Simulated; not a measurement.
The gradient vanishes at this geometry of HfCl4 (point group Td).

```xyz
5

Hf     0.0000     0.0000     0.0000
Cl     1.8706    -0.6039    -1.2643
Cl     0.6648     0.5043     2.1832
Cl    -1.0153     1.8747    -0.9577
Cl    -1.5201    -1.7750     0.0389
```
Charge 0, spin multiplicity 1.

Minimum or saddle, according to B3LYP (VWN5)/def2-TZVP with def2 ECPs, unrestricted?

Minimum. Vibrational wavenumbers (cm⁻¹): 100, 100, 103, 103, 103, 373 (the lowest ones). No other multiplicity that converged ends lower. At this point <S²> = 0.00. Spin–orbit coupling is left out, which matters for heavy atoms.
